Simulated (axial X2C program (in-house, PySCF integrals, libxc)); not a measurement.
## Curves of CmCl from open-shell CI on f8 s1

Computed with an axial X2C code built on PySCF integrals: two-component X2C with atomic mean-field Coulomb and Gaunt terms, basis Cm dyall-v3z, Cl dyall-av3z (cores contracted in-house). Orbitals come from Hartree–Fock averaged over the configuration Cm f8 s1; CI then distributes these electrons over the f, s shells of Cm.

Scan along the bond; masses Cm 247.070 u, Cl 34.969 u. Energies in cm⁻¹ from the lowest point; levels are followed by energy order within each Ω. Lowest level at 2.651 Å: 100% f8 s1.

| R (Å) | (1)Ω=13/2 | (1)Ω=11/2 | (1)Ω=9/2 | (1)Ω=7/2 | (1)Ω=5/2 | (1)Ω=3/2 | (1)Ω=1/2 |
| --- | --- | --- | --- | --- | --- | --- | --- |
| 2.465 | 1572 | 1814 | 2059 | 2259 | 2380 | 2431 | 2445 |
| 2.558 | 382 | 648 | 913 | 1144 | 1314 | 1415 | 1458 |
| 2.651 | 0 | 278 | 551 | 796 | 990 | 1118 | 1179 |
| 2.757 | 257 | 539 | 814 | 1062 | 1265 | 1407 | 1479 |
| 2.863 | 1014 | 1294 | 1563 | 1808 | 2011 | 2155 | 2230 |
| 2.982 | 2242 | 2513 | 2772 | 3007 | 3203 | 3344 | 3418 |
| 3.128 | 4055 | 4311 | 4553 | 4772 | 4954 | 5085 | 5154 |

**Question.** Fit the curves (1)Ω=13/2, (1)Ω=11/2, (1)Ω=9/2, (1)Ω=7/2, (1)Ω=5/2, (1)Ω=3/2, (1)Ω=1/2 near their minima.

**Answer.** From the open-shell CI curves, Te from the lowest:

| level | Te (cm⁻¹) | Re (Å) | ωe (cm⁻¹) |
| --- | --- | --- | --- |
| (1)Ω=13/2 | 0 | 2.661 | 264.7 |
| (1)Ω=11/2 | 279 | 2.660 | 263.4 |
| (1)Ω=9/2 | 552 | 2.659 | 262.1 |
| (1)Ω=7/2 | 798 | 2.658 | 260.4 |
| (1)Ω=5/2 | 992 | 2.656 | 258.3 |
| (1)Ω=3/2 | 1121 | 2.652 | 256.4 |
| (1)Ω=1/2 | 1182 | 2.650 | 255.4 |

Without dynamic correlation distances can be off by several hundredths of an Å (long for ionic bonds, short for multiple bonds) and the wavenumbers are rough.

The 7 lowest curves are shown; the next is (2)Ω=11/2, from 2397 cm⁻¹.

There is no dynamic correlation: spin–orbit spacings and, for f shells, spacings inside one term are the most reliable numbers, splittings between terms come out too wide, and energies between configurations are not reliable, so the lowest level need not be the ground state of the molecule. At most 4 roots were kept for each Ω > 0 (twice that for Ω = 0) within 2.2 eV of the lowest, so higher up levels can be missing between those listed; levels with Ω > 0 are doubly degenerate and listed once, Ω = 0 levels singly.

Cost: 9 timed runs behind this (inputs of 2 atoms) needed 2.5 to 56 s of wall time each (median 3.7 s), on one thread of Arm Neoverse V2. The hosts were shared with other jobs.
